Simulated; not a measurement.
Reactions of C2H6OSSi, SMILES `O=C[SiH2]CS`.

Calculated with an electronic-structure code (gas phase, PBE0-D4/def2-TZVP geometries, no zero-point term in ΔE). CCSD(T)/CBS adds triple-zeta CCSD(T) − MP2 to the extrapolated MP2 energy (def2 sets, frozen cores). This one scheme is used for every species, atoms too. Open shells (•) are unrestricted, without spin–orbit coupling. Spin–orbit coupling would lower the free atoms: a little for C, O, S, Si. For Br outer-core shells are correlated without core-valence functions, so the limit isn't a true one: a few kJ/mol of doubt a bond, and 10 to 20 or more in all where bonds break to atoms. Scalar relativity is left out up to krypton. Each species was taken in one conformer, which may not be the lowest.

**Question.** Order these by ΔE at CCSD(T)/CBS, lowest first. (An estimate is asked.)
A. `O=C[SiH2]CS` → `SC1OC[SiH2]1`
B. `O=C[SiH2]CS` → 2 C• + 6 H• + O• + S• + Si•
C. `O=C[SiH2]CS` + `C=C(F)NC` → `CN[SiH2]C=O` + `C=C(F)CS`
D. `O=C[SiH2]CS` + H₂ → `[SiH3]CS` + `C=O`
E. `O=C[SiH2]CS` + ethanol → `[SiH3]CS` + `CCOC=O`
F. `O=C[SiH2]CS` + `COB[SiH3]` → `CO[SiH2]CS` + `O=CB[SiH3]`
G. `O=C[SiH2]CS` + H₂S → `SC[SiH2]S` + `C=O`
H. `O=C[SiH2]CS` + HBr → `O=C[SiH2]Br` + CH₃SH

**Answer.** H (-91.3 kJ/mol), G (-76.7 kJ/mol), E (-63.6 kJ/mol), C (-52.1 kJ/mol), D (-31.8 kJ/mol), F (+37.2 kJ/mol), A (+68.3 kJ/mol), B (+3936.6 kJ/mol).

Largest T1 diagnostic: 0.021, for `O=CB[SiH3]`.

Wall times of runs on species here (2 to 13 atoms): PBE0-D4/def2-TZVP relaxation (18 runs), 0.15 to 58 s each; PBE0-D4/def2-TZVP vibrational analysis (15 runs), 0.15 s to 3.5 min each. They ran on 2 to 4 threads of various AMD EPYC, Arm Neoverse and Intel Xeon processors (where recorded). Some hosts were shared, so the times are rough. The program was a development build.
